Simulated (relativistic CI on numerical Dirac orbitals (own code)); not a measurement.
Sensitivity of the levels of Md70+ to α and to the nuclear radius

Computed by Dirac-Coulomb-Breit CI, KLI orbitals optimised for each configuration, derivatives by finite differences, unscaled Slater integrals, QED left out (own radial code, finite nucleus).

CI space (outside the closed core [Ar] 3d10): 4s2 4p, 4s2 4d, 4s 4p2, 4p3, 4s2 4f, 4s 4p 4d, 4s 4p 4f, 4p 4d2. Levels of other configurations are missing.

With x = (α/α₀)² − 1 an excitation energy changes as ω = ω₀ + qx; K = 2q/ω₀ is the relative enhancement. Terms are leading LS components, so labels can repeat. The field-shift factor is F = δν/δ⟨r²⟩ for the transition from the lowest level.

Lowest level 4s2 4p 2P°_1/2.

| Level | ω₀ (cm⁻¹) | q (cm⁻¹) | K | F (GHz/fm²) |
| --- | --- | --- | --- | --- |
| 4s 4p2 4P_1/2 | 1468268 | 456500 | 0.622 | -31400 |
| 4s2 4p 2P°_3/2 | 4270917 | 6.484e+06 | 3.04 | -6020 |
| 4s 4p2 4P_3/2 | 5544890 | 6.911e+06 | 2.49 | -37000 |
| 4s 4p2 2D_5/2 | 5664300 | 6.921e+06 | 2.44 | -36900 |
| 4s 4p2 2D_3/2 | 5820319 | 6.894e+06 | 2.37 | -35400 |
| 4s 4p2 2P_1/2 | 5846721 | 6.902e+06 | 2.36 | -37100 |
| 4s2 4d 2D_3/2 | 6431067 | 6.669e+06 | 2.07 | -7410 |
| 4s2 4d 2D_5/2 | 7237598 | 7.543e+06 | 2.08 | -5860 |
| 4p3 2P°_3/2 | 7253992 | 7.37e+06 | 2.03 | -66200 |
| 4s 4p 4d 4F°_3/2 | 7569556 | 7.079e+06 | 1.87 | -37500 |
| 4s 4p 4d 4F°_5/2 | 7682918 | 7.101e+06 | 1.85 | -37000 |
| 4s 4p 4d 4D°_1/2 | 7857647 | 7.111e+06 | 1.81 | -37000 |
| 4s 4p 4d 2P°_3/2 | 7892704 | 7.13e+06 | 1.81 | -38000 |

At this charge energies of transitions that change n are usually good to better than 1 %, and those within a shell (Δn = 0) to a few per cent.
